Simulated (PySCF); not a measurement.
From one molecule to another.

First species: C5H7O3PSi.
Z-matrix (Å and degrees, PBE0-D3(BJ)/def2-SVP geometry), rows numbered from 1:
```
C 
O   1  1.4156
C   2  1.3374  1  115.77
O   3  1.2025  2  124.47  1     0.64
C   3  1.4750  2  110.37  1  -179.19
O   5  1.3401  3  114.44  2  -179.46
C   6  1.3476  5  112.56  3  -179.40
Si  7  1.8812  6  116.47  5  -179.56
C   7  1.3698  6  113.31  5    -0.17
P   5  1.7212  3  130.19  2     1.05
H   1  1.1003  2  110.87  3   -63.08
H   1  1.0959  2  106.26  3   177.18
H   1  1.1000  2  110.87  3    57.32
H   8  1.4905  7  106.88  6  -177.76
H   8  1.4914  7  109.96  6    62.70
H   8  1.4910  7  110.02  6   -57.99
H   9  1.0907  7  122.84  6   179.93
```

Second species: C3H2ClNS.
SMILES: `Clc1cnsc1`

Levels: CAM-B3LYP/def2-SVPD for dipole moment, HOMO energy, LUMO energy, HOMO–LUMO gap, static isotropic polarisability and electronic spatial extent ⟨r²⟩ about the centre of nuclear charge; TDDFT CAM-B3LYP/def2-SVPD for lowest singlet excitation; TDA CAM-B3LYP/def2-SVPD for lowest triplet excitation (Tamm–Dancoff); ΔSCF CAM-B3LYP/def2-SVPD for vertical ionisation energy; PBE0-D3(BJ)/def2-SVP for rotational constant A and rotational constant C. Geometries: PBE0-D3(BJ)/def2-SVP. Each species is one conformer at its optimised geometry, gas phase, non-relativistic unless stated; the electronic structure was computed with PySCF and density fitting.

Dipoles, sizes and rotational constants follow the conformer. The torsions of the flexible species, by atom-mapped SMILES:
- `[CH3:1][O:2][C:3](=[O:4])[c:5]1[o:6][c:7]([SiH3:8])[cH:9][p:10]1`: C1–O2–C3–O4 1°, O2–C3–C5–O6 -179°

Q: Which has the higher rotational constant C?

A: The second: 1.270 GHz against 0.442 GHz, a difference of 0.828 GHz.

Q: Which of the two has the higher LUMO energy, and by how much?

A: The second: -0.34 eV against -1.10 eV, a difference of 0.76 eV.

Q: Which of the two has the higher ⟨r²⟩, and by how much?

A: The first: 2427 bohr² against 828 bohr², a difference of 1599 bohr².

Q: Which of the two has the higher HOMO–LUMO gap, and by how much?

A: The second: 8.39 eV against 7.37 eV, a difference of 1.02 eV.

Q: Which of the two has the higher vertical ionisation energy, and by how much?

A: The second: 9.60 eV against 9.03 eV, a difference of 0.57 eV.

Q: Which of the two has the higher static isotropic polarisability, and by how much?

A: The first: 123.7 au against 70.8 au, a difference of 52.9 au.

Q: Which of the two has the higher T1 energy, and by how much?

A: The second: 3.90 eV against 2.82 eV, a difference of 1.08 eV.

Q: Which of the two has the higher rotational constant A, and by how much?

A: The second: 7.577 GHz against 2.153 GHz, a difference of 5.424 GHz.

On the first: S1 lies 2.69 eV below the HOMO–LUMO gap; its leading configuration is HOMO→LUMO, weight 0.96. In wavenumbers S1 is 37700 cm⁻¹ (1 eV = 8065.54 cm⁻¹).

On the second: The ΔSCF ionisation energy exceeds −ε(HOMO) by 0.87 eV with CAM-B3LYP. The polarisability is 10.50 Å³ as a volume (1 au = 0.148185 Å³), or 1.18 au for each of the 60 electrons.

Wall-clock times with 8 to 17 atoms in the input: PBE0-D3(BJ)/def2-SVP geometry optimisation (2 runs), 18 s to 4 min each; TDDFT CAM-B3LYP/def2-SVPD (2 runs), 68 s to 5.1 min each. They ran on one thread of AMD EPYC 7R43 (where recorded). The times give a sense of scale, and aren't a controlled comparison. Some hosts were shared with other jobs.
